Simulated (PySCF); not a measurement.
B(H)2(F)(NH3) (BFH₅N), SMILES BF.N (of its parts, which are bonded in the computed structure), neutral, multiplicity 1.

Geometry optimised at B3LYP-D3(BJ)/def2-TZVP.

These are PySCF with TDDFT-ωB97X/def2-SVPD values and carry that method's errors.

Vertical excitations.  State labels are in the subgroup Cs.

```csv
state,symmetry,energy (eV),λ (nm),f,main pairs
S1,A",7.21,172,0.016,HOMO→LUMO 94 %
S2,A",8.47,146,0.022,"HOMO→LUMO+1 63 %, HOMO→LUMO+2 19 %"
S3,A',8.63,144,0.083,HOMO−1→LUMO 91 %
S4,A",8.87,140,0.020,"HOMO→LUMO+2 65 %, HOMO→LUMO+1 25 %"
S5,A',9.42,132,0.048,HOMO→LUMO+3 90 %
S6,A",9.80,126,0.145,HOMO→LUMO+4 77 %
S7,A',10.06,123,0.070,"HOMO−1→LUMO+1 46 %, HOMO−1→LUMO+2 34 %"
S8,A',10.20,122,0.169,"HOMO→LUMO+6 43 %, HOMO−1→LUMO+2 26 %, HOMO−1→LUMO+1 23 %"
S9,A",10.24,121,0.049,HOMO→LUMO+5 78 %
S10,A',10.46,119,0.067,"HOMO→LUMO+6 52 %, HOMO−1→LUMO+2 25 %, HOMO−1→LUMO+1 16 %"
T1,A",7.19,172,0,HOMO→LUMO 93 %
T2,A",8.31,149,0,"HOMO→LUMO+1 66 %, HOMO→LUMO+2 10 %"
T3,A',8.31,149,0,HOMO−1→LUMO 90 %
T4,A",8.77,141,0,"HOMO→LUMO+2 66 %, HOMO→LUMO+1 16 %, HOMO→LUMO+5 12 %"
```
Triplets are in the Tamm–Dancoff approximation, which puts them higher than full response would, so one can lie above its singlet here.
